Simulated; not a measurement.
Program: an electronic-structure code. Geometries: PBE0-D4/def2-TZVP. ΔE: electronic, gas phase. CCSD(T)/CBS adds triple-zeta CCSD(T) − MP2 to the extrapolated MP2 energy (def2 sets, frozen cores). Functionals use def2-TZVPP. B3LYP here is the variant with VWN-RPA as its local correlation; programs differ in this. Each species was taken in one conformer, which may not be the lowest.

`N[SiH](O)S[SiH3]` + `CS[SiH](N)F` → `N[Si@H](F)S[Si@@H](N)O` + `CS[SiH3]`  (redistribution)

`N[SiH](O)S[SiH3]`:

```xyz
12

N    -0.089    0.323   -2.466
Si   -0.381    0.263   -0.790
O     0.448    1.418    0.034
S     0.286   -1.564    0.080
Si    0.331   -0.938    2.126
H     0.816    0.110   -2.854
H    -0.833    0.112   -3.111
H    -1.847    0.428   -0.631
H     0.272    2.329   -0.211
H    -0.866   -0.119    2.447
H     1.560   -0.176    2.447
H     0.303   -2.186    2.930
```

`CS[SiH](N)F`:

Cartesian coordinates in Å:
```
C 0.476 2.090 -0.058
S 0.397 0.617 -1.121
Si -0.479 -0.778 0.200
N -0.132 -2.307 -0.425
F 0.122 -0.479 1.659
H -0.522 2.459 0.175
H 1.010 2.852 -0.625
H 1.019 1.876 0.860
H -1.944 -0.668 0.376
H -0.726 -3.103 -0.265
H 0.777 -2.559 -0.776
```

`N[Si@H](F)S[Si@@H](N)O`:

```xyz
14

N    -0.139    2.863   -0.703
Si    0.451    1.284   -0.551
O     0.816    0.963    0.999
S    -1.061   -0.154   -1.208
Si   -0.365   -1.920   -0.321
N    -0.189   -1.689    1.383
F     1.106   -2.335   -0.783
H     0.032    3.403   -1.534
H    -0.913    3.211   -0.163
H     1.595    1.166   -1.482
H     0.608    0.058    1.303
H    -1.265   -3.020   -0.731
H    -1.021   -1.446    1.902
H     0.345   -2.383    1.888
```

`CS[SiH3]`:

```xyz
9

C     1.080    0.904    0.582
S    -0.641    1.152    0.058
Si   -1.093   -0.827   -0.568
H     1.142    0.183    1.397
H     1.444    1.868    0.935
H     1.701    0.577   -0.253
H    -2.500   -0.806   -1.037
H    -0.941   -1.792    0.555
H    -0.192   -1.260   -1.670
```

Is it downhill or uphill in electronic energy at CCSD(T)/CBS, and by how much? (Best estimate.)

The program gave: Downhill: ΔE = -6.7 kJ/mol.

What do these levels give: PBE-D4, r2SCAN-D4, B3LYP-D4, ωB97X-V, ωB97M-V, B2PLYP, r2SCAN, PBE0, MP2/def2-TZVPP, SCS-MP2/def2-TZVPP, CCSD/def2-TZVPP, CCSD/CBS(def2)? (Estimate.)

Computed: PBE-D4 -13.7, r2SCAN-D4 -10.4, B3LYP-D4 -10.2, ωB97X-V -5.9, ωB97M-V -6.6, B2PLYP -7.0, r2SCAN -9.7, PBE0 -8.7, MP2/def2-TZVPP -8.7, SCS-MP2/def2-TZVPP -6.0, CCSD/def2-TZVPP -5.7, CCSD/CBS(def2) -4.0 kJ/mol.

Largest T1 diagnostic among the species: 0.012.

In def2-TZVPP, CCSD(T) changes the Hartree–Fock value by −12.5 kJ/mol (the triples alone add −2.7 kJ/mol) and MP2 changes it by −12.8 kJ/mol. The D4 term adds −3.9 kJ/mol with B3LYP and −2.3 kJ/mol with PBE0; it sums over pairs of atoms, weighted by their polarisabilities, and B3LYP, whose exchange is more repulsive, gets the larger term.

Wall-clock times of runs on species here (9 to 14 atoms): PBE-D4/def2-TZVPP single point (4 runs), 1.1 to 8 s each on 2 to 4 threads, plus one NVIDIA H100 GPU for one of the runs; B3LYP-D4/def2-TZVPP single point (4 runs), 1.9 to 12 s each on 2 to 4 threads, plus one NVIDIA H100 GPU for one of the runs; B97M-V/def2-TZVPP single point (2 runs), 4.4 to 10 s each on 4 threads; wB97X-V/def2-TZVPP single point (4 runs), 3.5 to 14 s each on 2 to 4 threads, plus one NVIDIA H100 GPU for one of the runs; PBE0-D4/def2-TZVP relaxation (4 runs), 6.5 to 78 s each on 2 to 4 threads, plus one NVIDIA H100 GPU for one of the runs; CCSD(T)/def2-TZVPP single point (4 runs), 16 s to 3.7 min each on 2 to 4 threads, plus one NVIDIA H100 GPU for one of the runs. They ran on various AMD EPYC and Arm Neoverse processors. The hosts and some GPUs were shared with other jobs. The program was a development build.
